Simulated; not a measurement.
The gradient vanishes at this geometry of H3O4Si (point group Cs).

```xyz
8

O     -0.7243     1.9838     0.0000
Si    -0.2259     0.3744     0.0000
O      0.2029    -1.2660     0.0000
O     -1.8471    -0.0343     0.0000
O      1.3348     1.0031     0.0000
H      1.1472    -1.4862     0.0000
H     -1.9970    -0.9957     0.0000
H      2.1094     0.4210     0.0000
```
Charge 0, spin multiplicity 2.

### Question
Minimum or saddle, according to PBE/def2-TZVP, unrestricted?

### Answer
Saddle of order 2, 306i, 210i cm⁻¹. Harmonic wavenumbers (cm⁻¹): 306i, 210i, 304, 338, 388, 407 (the lowest ones). The lowest imaginary mode moves mainly H8. Stepping along it and relaxing lowers the energy by 45.6 kcal/mol: the bonds are kept (that point against this one: O–Si 1.64/1.66 against 1.67/1.68/1.70 Å; sorted bond angles differing by up to 60°, as the SiO₄ unit goes from square planar to roughly tetrahedral), and the point group is then C1 (minimum). At the final point <S²> = 0.75.
